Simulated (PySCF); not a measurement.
# TDDFT excited states: CH6CuNSe

Species: Cu(NH3)(SeMe), CH6CuNSe (singlet state).
SMILES: `C[Se][Cu]<-[NH3]`

Computed with TDDFT PBE0/def2-SVPD, vertical, gas phase, core orbitals frozen in the response in PySCF. Isolated species at its PBE0-D3(BJ)/def2-SVP geometry, gas phase. Relativistic effects, spin–orbit coupling among them, are left out although an element past zinc is present.

Problem. List the vertical singlet excitations with oscillator strengths and describe the spectrum.

Solution. 

```json
{"state": "S1", "λ (nm)": "408.1", "E (eV)": "3.04", "f": "0.0075", "|μ| (D)": "0.81", "main configurations (H = HOMO, L = LUMO)": "H→L (98%)"}
{"state": "S2", "λ (nm)": "328.5", "E (eV)": "3.77", "f": "0.0001", "|μ| (D)": "0.07", "main configurations (H = HOMO, L = LUMO)": "H→L+1 (98%)"}
{"state": "S3", "λ (nm)": "302.9", "E (eV)": "4.09", "f": "0.054", "|μ| (D)": "1.86", "main configurations (H = HOMO, L = LUMO)": "H-1→L (88%), H→L+2 (9%)"}
{"state": "S4", "λ (nm)": "272.5", "E (eV)": "4.55", "f": "0.109", "|μ| (D)": "2.51", "main configurations (H = HOMO, L = LUMO)": "H→L+2 (86%), H-1→L (9%)"}
{"state": "S5", "λ (nm)": "264.8", "E (eV)": "4.68", "f": "0.050", "|μ| (D)": "1.68", "main configurations (H = HOMO, L = LUMO)": "H→L+3 (96%)"}
{"state": "S6", "λ (nm)": "252.7", "E (eV)": "4.91", "f": "0.022", "|μ| (D)": "1.09", "main configurations (H = HOMO, L = LUMO)": "H-1→L+1 (70%), H-2→L (17%)"}
{"state": "S7", "λ (nm)": "249.7", "E (eV)": "4.96", "f": "0.013", "|μ| (D)": "0.83", "main configurations (H = HOMO, L = LUMO)": "H-2→L (39%), H-5→L (26%), H-1→L+1 (26%)"}
{"state": "S8", "λ (nm)": "247.5", "E (eV)": "5.01", "f": "0.0010", "|μ| (D)": "0.23", "main configurations (H = HOMO, L = LUMO)": "H-3→L (89%)"}
{"state": "S9", "λ (nm)": "247.3", "E (eV)": "5.01", "f": "0.0000", "|μ| (D)": "0.01", "main configurations (H = HOMO, L = LUMO)": "H-4→L (95%)"}
{"state": "S10", "λ (nm)": "237.7", "E (eV)": "5.22", "f": "0.0010", "|μ| (D)": "0.23", "main configurations (H = HOMO, L = LUMO)": "H→L+4 (85%)"}
{"state": "S11", "λ (nm)": "234.7", "E (eV)": "5.28", "f": "0.014", "|μ| (D)": "0.85", "main configurations (H = HOMO, L = LUMO)": "H-6→L (80%)"}
{"state": "S12", "λ (nm)": "231.8", "E (eV)": "5.35", "f": "0.036", "|μ| (D)": "1.33", "main configurations (H = HOMO, L = LUMO)": "H-5→L (54%), H-2→L (38%)"}
{"state": "S13", "λ (nm)": "228.3", "E (eV)": "5.43", "f": "0.072", "|μ| (D)": "1.88", "main configurations (H = HOMO, L = LUMO)": "H-1→L+2 (88%)"}
{"state": "S14", "λ (nm)": "216.2", "E (eV)": "5.73", "f": "0.022", "|μ| (D)": "1.01", "main configurations (H = HOMO, L = LUMO)": "H-1→L+3 (95%)"}
{"state": "S15", "λ (nm)": "213.5", "E (eV)": "5.81", "f": "0.035", "|μ| (D)": "1.25", "main configurations (H = HOMO, L = LUMO)": "H-2→L+1 (74%), H-3→L+1 (15%)"}
```

Triplets (Tamm–Dancoff): T1 2.94 eV, H→L (95%); T2 3.59 eV, H→L+1 (92%); T3 3.68 eV, H-1→L (82%); T4 4.13 eV, H→L+2 (91%).

The lowest singlet lies at 3.04 eV (408 nm, visible) and is weak; its leading configuration is HOMO→LUMO (98%). The strongest level in the table is S4 at 4.55 eV (273 nm, f = 0.109). S8/S9 lie within about 0.01 eV of each other. For S1 the Löwdin share of copper is 11% in HOMO and 46% in LUMO; for S4 the Löwdin share of copper is 11% in HOMO and 63% in LUMO+2. The listed states span 2.77 eV, and the widest gap between neighbours is 0.74 eV (S1 to S2). Of the 15 states listed, 10 reach f = 0.01 and 2 stay under 0.0005. The oscillator strengths of these states sum to 0.437; summed over the whole spectrum of an exact calculation they would give the number of electrons, 82 (Thomas–Reiche–Kuhn). S1 lies in the visible range (380 to 750 nm), at 408 nm, f = 0.0075; light of that wavelength is violet, and its complementary colour is yellow-green; a Tamm–Dancoff triplet lies at 422 nm, without intensity as long as spin–orbit coupling is left out. Orbitals of the list HOMO-3 to LUMO+2 that lie within 0.01 eV of each other are written together with a slash and their weights summed (≥ marks a lower bound); for degenerate orbitals outside that list single weights are arbitrary. The window holds the lowest 15 singlets.

Cost: the TDDFT PBE0/def2-SVPD run behind this (10 atoms in its input) took 80 s of wall time on one thread of Intel Xeon at 2.5 GHz, with a peak memory of 0.77 GiB. The host was shared, so the time is rough.
